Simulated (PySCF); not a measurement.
Run record: geometry optimisation, `[H][W-](<-[C-]#[O+])(<-[C-]#[O+])(<-[C-]#[O+])(<-[C-]#[O+])<-[C-]#[O+]` ([WH(CO)5]-).

Computed with PBE0-D3(BJ)/def2-SVP geometry optimisation, gas phase, def2 core potentials past Kr (PySCF 2.14.0). Start geometry: GFN2-xTB. A driver script takes a list of jobs; this job's settings line and coordinates (Å) are shown.

Input:
```
{"job": {"xc": "PBE0", "basis": "def2-SVP", "d3": "d3bj", "grid": 1, "maxiter": 30, "shake": 0.03, "kind": "geom"}, "charge": -1, "multiplicity": 1}
W      0.059360    -0.076160     0.314600
H     -0.020400    -0.013400     1.970390
C     -0.065060    -0.012640    -1.702110
O      0.091230    -0.006810    -2.844000
C      1.978330    -0.005450     0.270780
O      3.131360     0.042530     0.255060
C     -1.961560    -0.015710     0.296020
O     -3.099940     0.000430     0.231330
C     -0.009530     2.005350     0.362200
O     -0.004750     3.138400     0.301140
C     -0.017590    -1.997260     0.323570
O      0.034030    -3.142030     0.272030
```

Output:
```
step   0  E = -633.43826790  max force = 0.077939
step   1  E = -633.46707676  max force = 0.023388
step   2  E = -633.47039445  max force = 0.006502
step   3  E = -633.47094983  max force = 0.002453
step   4  E = -633.47137929  max force = 0.006133
step   5  E = -633.47165125  max force = 0.004320
step   6  E = -633.47177719  max force = 0.000857
step   7  E = -633.47179309  max force = 0.000433
step   8  E = -633.47179710  max force = 0.000217
optimisation converged
```

Energies in Eh; «max force» is the largest Cartesian gradient component in Eh/bohr.

Q: Give the first gradient maximum in eV/Å.

A: With 1 Eh/bohr = 51.422 eV/Å, 4.008 eV/Å.

Q: How much energy does the optimisation release, in kcal/mol?

A: E(step 0) − E(last step) = 0.033529 Eh, which is 21.0 kcal/mol.

Main results: final energy -633.47180 Eh after 8 steps.

The run took 2.8 min of wall time on Arm Neoverse V2, one thread, no GPU, shared host with 96 logical CPUs at a one-minute load of 37, and the process peaked at 0.73 GiB of memory.
Labels such as C1 count atoms from 1, the log's own numbers from 0.
